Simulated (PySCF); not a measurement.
One of the candidates below gave these computed data.

All candidates are C9H9N.

- Dipole: 1.21 D [PBE0/pcSseg-1]
- 1H NMR: chemical shifts (computed TMS as zero) by class: 7.50 (1 H), 7.01 (1 H), 6.85 (1 H), 6.72 (1 H), 6.58 (1 H), 3.40 (2 H), 3.36 (2 H) ppm [GIAO PBE0/pcSseg-1]
- NMR, other nuclei: isotropic shieldings of nuclei other than C and H, by class: 192 (1 N) ppm [GIAO PBE0/pcSseg-1]
- Rotational structure: rotational constants A, B, C: 3.432, 1.040, 0.802 GHz [GFN2-xTB]
- 13C NMR: chemical shifts (computed TMS as zero) by class: 151.8 (1 C), 151.3 (1 C), 143.2 (1 C), 139.6 (1 C), 137.6 (1 C), 129.8 (1 C), 113.7 (1 C), 109.6 (1 C), 42.2 (1 C) ppm [GIAO PBE0/pcSseg-1]

Gas-phase values; electronic properties from PySCF, density fitting. Levels stand in brackets. Isolated species at its GFN2-xTB geometry, gas phase. NMR classes are plain means over equivalent atoms (diastereotopic ones count apart unless rotation or inversion swaps them), as if these changed places fast.

Question: Which candidate is it?
A. `Nc1ccc2c(c1)C=CC2`
B. `[H]\N=C/C1=C/C=C\C=C/C=C\1`
C. `N#CCCc1ccccc1`
D. `Cn1ccc2ccccc21`
E. `C=N[C@]12C=C[C@@H]3[C@H](C=C1)[C@@H]32`

Answer: A. It is `Nc1ccc2c(c1)C=CC2`. Numbering: `[NH2:1][c:2]1[cH:3][cH:4][c:5]2[c:6]([cH:7]1)[CH:8]=[CH:9][CH2:10]2`. Its formula, C9H9N, gives 6 degrees of unsaturation: 2 rings and 4 π bonds in the structure found (Kekulé form). 9 carbons fall into 9 classes; from least to most shielded: substituted aromatic carbon [C6] (151.8 ppm), aromatic carbon bearing nitrogen [C2] (151.3 ppm), alkene CH carbon [C9] (143.2 ppm), alkene CH carbon [C8] (139.6 ppm), substituted aromatic carbon [C5] (137.6 ppm), aromatic CH carbon [C4] (129.8 ppm), aromatic CH carbon [C3] (113.7 ppm), aromatic CH carbon [C7] (109.6 ppm), benzylic-type carbon [C10] (42.2 ppm). Hydrogen classes from least to most shielded: 1 H on an aromatic CH carbon, C4 (7.50 ppm), 1 H on an alkene CH carbon, C8 (7.01 ppm), 1 H on an aromatic CH carbon, C7 (6.85 ppm), 1 H on an alkene CH carbon, C9 (6.72 ppm), 1 H on an aromatic CH carbon, C3 (6.58 ppm), 2 H on a benzylic-type carbon, C10 (3.40 ppm), 2 H on an aniline-type nitrogen, N1 (3.36 ppm). The other shieldings belong to: 192 ppm, aniline-type nitrogen [N1]. By its constants the optimised geometry is an asymmetric top.

The others, at the same levels:
- `N#CCCc1ccccc1` fails: it has 7 carbon classes against 9; its computed 13C shifts are 143.9 (1 C), 134.8 (2 C), 134.6 (2 C), 133.2 (1 C), 123.5 (1 C), 37.0 (1 C), 22.9 (1 C) ppm, 1H shifts are 7.72 (2 H), 7.66 (2 H), 7.65 (1 H), 2.81 (2 H), 2.38 (2 H) ppm and rotational constant A is 2.565 GHz (against 3.432 GHz).
- `C=N[C@]12C=C[C@@H]3[C@H](C=C1)[C@@H]32` fails: it has 6 carbon classes against 9; its computed 13C shifts are 150.5 (1 C), 143.2 (2 C), 121.2 (2 C), 91.8 (1 C), 49.0 (1 C), 46.7 (2 C) ppm, 1H shifts are 7.54 (1 H), 7.38 (1 H), 6.46 (2 H), 4.99 (2 H), 3.25 (2 H), 3.25 (1 H) ppm and rotational constant A is 2.481 GHz (against 3.432 GHz).
- `Cn1ccc2ccccc21` fails: its computed 13C shifts are 140.2 (1 C), 134.7 (1 C), 132.5 (1 C), 126.3 (1 C), 126.2 (1 C), 124.8 (1 C), 112.5 (1 C), 106.5 (1 C), 34.5 (1 C) ppm, 1H shifts are 7.99 (1 H), 7.53 (1 H), 7.46 (1 H), 7.46 (1 H), 6.92 (1 H), 6.71 (1 H), 3.90 (3 H) ppm and rotational constant A is 2.699 GHz (against 3.432 GHz).
- `[H]\N=C/C1=C/C=C\C=C/C=C\1` fails: its computed 13C shifts are 172.4 (1 C), 148.5 (1 C), 147.2 (1 C), 146.0 (1 C), 142.1 (1 C), 141.4 (1 C), 140.6 (1 C), 139.9 (1 C), 137.7 (1 C) ppm, 1H shifts are 10.79 (1 H), 8.08 (1 H), 6.51 (1 H), 6.40 (1 H), 6.37 (1 H), 6.28 (1 H), 6.25 (1 H), 6.14 (1 H), 6.13 (1 H) ppm and rotational constant A is 2.417 GHz (against 3.432 GHz).

Each candidate is one conformer, not necessarily the lowest. Dipoles, sizes and rotational constants follow the conformer. The torsions of the flexible species, by atom-mapped SMILES:
- `[NH2:1][c:2]1[cH:3][cH:4][c:5]2[c:6]([cH:7]1)[CH:8]=[CH:9][CH2:10]2`: H–N1–C2–C3 23°, H–N1–C2–C3 160°
- `[N:1]#[C:2][CH2:3][CH2:4][c:5]1[cH:6][cH:7][cH:8][cH:9][cH:10]1`: C2–C3–C4–C5 64°, C3–C4–C5–C6 -90°
- `[H]\[N:1]=[CH:2]/[C:3]1=[CH:4]/[CH:5]=[CH:6]\[CH:7]=[CH:8]/[CH:9]=[CH:10]\1`: N1–C2–C3–C4 174°

The conformers of `C=N[C@]12C=C[C@@H]3[C@H](C=C1)[C@@H]32` aren't listed.

Timing: 5 timed runs behind this (PBE0/pcSseg-1 NMR shielding; inputs of 19 atoms) needed 34 to 44 s of wall time each (median 38 s), on one thread of Arm Neoverse V2 (where recorded). Some hosts were shared with other jobs.
